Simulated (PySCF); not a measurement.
Isomers of C7H7FO, mass 126.048 u with the commonest isotopes. Method: PBE0-D3(BJ)/def2-SVP geometry optimisation, gas phase in PySCF 2.14.0. One conformer each, none proved a minimum here; rigid rotors.

Question: Order these by out-of-plane moment Σ m c² = (Ia + Ib − Ic)/2, largest first.
A. `[F:1][CH2:2][O:3][c:4]1[cH:5][cH:6][cH:7][cH:8][cH:9]1` with F1–C2–O3–C4 -77°, C2–O3–C4–C5 22°
B. `[CH3:1][O:2][c:3]1[cH:4][cH:5][cH:6][c:7]([F:8])[cH:9]1` with C1–O2–C3–C4 180°
C. `[OH:1][CH2:2][c:3]1[cH:4][cH:5][c:6]([F:7])[cH:8][cH:9]1` with H–O1–C2–C3 59°, O1–C2–C3–C4 30°
D. `[OH:1][CH2:2][c:3]1[cH:4][cH:5][cH:6][cH:7][c:8]1[F:9]` with H–O1–C2–C3 64°, O1–C2–C3–C4 19°

Answer: A (8.58 u·Å²), C (6.01 u·Å²), D (3.98 u·Å²), B (1.62 u·Å²).

Question: Order these by rotational constant A, largest first.
A. `[CH3:1][O:2][c:3]1[cH:4][cH:5][cH:6][c:7]([F:8])[cH:9]1` with C1–O2–C3–C4 180°
B. `[OH:1][CH2:2][c:3]1[cH:4][cH:5][cH:6][cH:7][c:8]1[F:9]` with H–O1–C2–C3 64°, O1–C2–C3–C4 19°
C. `[OH:1][c:2]1[cH:3][cH:4][c:5]([CH2:6][F:7])[cH:8][cH:9]1` with H–O1–C2–C3 0°, C4–C5–C6–F7 180°
D. `[CH3:1][O:2][c:3]1[cH:4][cH:5][c:6]([F:7])[cH:8][cH:9]1` with C1–O2–C3–C4 180° (4-fluoroanisole)
E. `[F:1][CH2:2][O:3][c:4]1[cH:5][cH:6][cH:7][cH:8][cH:9]1` with F1–C2–O3–C4 -77°, C2–O3–C4–C5 22°

Answer: D (4921 MHz), C (4754 MHz), E (4108 MHz), A (2829 MHz), B (2472 MHz).

Question: Order these by dipole moment, smallest first.
A. `[OH:1][CH2:2][c:3]1[cH:4][cH:5][cH:6][cH:7][c:8]1[F:9]` with H–O1–C2–C3 64°, O1–C2–C3–C4 19°
B. `[CH3:1][O:2][c:3]1[cH:4][cH:5][c:6]([F:7])[cH:8][cH:9]1` with C1–O2–C3–C4 180° (4-fluoroanisole)
C. `[OH:1][c:2]1[cH:3][cH:4][c:5]([CH2:6][F:7])[cH:8][cH:9]1` with H–O1–C2–C3 0°, C4–C5–C6–F7 180°
D. `[CH3:1][O:2][c:3]1[cH:4][cH:5][cH:6][c:7]([F:8])[cH:9]1` with C1–O2–C3–C4 180°

Answer: D (1.41 D), A (1.56 D), B (2.33 D), C (2.87 D).

```
       SMILES  point group  Ia (u·Å²)  Ib (u·Å²)  Ic (u·Å²)      κ  μa (D)  μb (D)  μc (D)
  OCc1ccccc1F           C1     204.44     340.66     537.14  -0.29    1.00    0.63    1.01
  FCOc1ccccc1           C1     123.02     472.32     578.19  -0.88    0.34    0.17    1.41
COc1cccc(F)c1           Cs     178.67     392.75     568.17  -0.59    1.38    0.28    0.00
Oc1ccc(CF)cc1           Cs     106.31     538.62     641.72  -0.92    1.26    2.58    0.00
OCc1ccc(F)cc1           C1     107.42     539.73     635.14  -0.93    0.55    0.89    0.80
COc1ccc(F)cc1           Cs     102.69     518.98     618.43  -0.92    2.13    0.94    0.00
```

Cost: 6 timed runs behind this (PBE0-D3(BJ)/def2-SVP geometry optimisation; inputs of 16 atoms) took 47 s to 2.9 min of wall time each (median 71 s), on one thread of Arm Neoverse V1 or Arm Neoverse V2 (where recorded). Some hosts were shared with other jobs.
